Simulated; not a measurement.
Neutral livermorium inside a hard spherical wall (all orbitals vanish at R), configuration held at [Rn] 5f14 6d10 7s2 7p4 and not refilled when levels cross. Method: scalar-relativistic Kohn-Sham, PBE, spin-polarised, spherical densities, point nucleus; open shells are filled with parallel spins first (spin-orbit coupling, left out, can overturn this in heavy ions); computed with a radial shooting solver on a logarithmic mesh with Libxc functionals. Eigenvalues in eV for spin up, with the zero of energy where the potential of the charges vanishes at infinity; a dash marks a level that is unbound or too diffuse for the functional's potential to be trusted. A positive occupied level is held by the wall or, in an anion where self-interaction has pushed it up, behind a barrier. The pressure on the wall is -dE/dV.

| R (bohr) | E (hartree) | kinetic (hartree) | e(6p) | e(6d) | e(7s) | e(7p) | e(7d, empty) | e(6f, empty) | pressure (GPa) |
|---|---|---|---|---|---|---|---|---|---|
| free | -51907.0033 | 73394.520 | -94.143 | -26.322 | -22.290 | -5.630 | - | - | 0 |
| 20 | -51907.0033 | 73394.523 | -94.143 | -26.322 | -22.290 | -5.630 | - | - | < 0.0001 |
| 8 | -51906.9979 | 73394.565 | -93.877 | -26.061 | -22.049 | -5.418 | 2.638 | 6.182 | 0.235 |
| 7 | -51906.9855 | 73394.652 | -93.486 | -25.680 | -21.704 | -5.090 | 3.830 | 7.701 | 1.02 |
| 5 | -51906.7980 | 73395.629 | -90.631 | -22.965 | -19.332 | -2.227 | 10.948 | 13.868 | 24.4 |
| 4 | -51906.2171 | 73398.419 | -86.053 | -18.763 | -15.518 | 3.670 | 22.900 | 21.512 | 165 |
| 3.5 | -51905.3320 | 73402.569 | -81.318 | -14.478 | -11.194 | 10.810 | 35.839 | 28.739 | 506 |
| 3 | -51903.1180 | 73412.631 | -72.742 | -6.542 | -2.151 | 25.679 | 60.241 | 41.427 | 1810 |
| 2.5 | -51896.8322 | 73439.503 | -56.313 | 10.013 | 19.673 | 60.392 | 110.91 | 66.683 | 7840 |

Run times: 9 timed runs behind this took 0.51 to 0.58 s of wall time each (median 0.54 s), on one thread (processor not recorded).
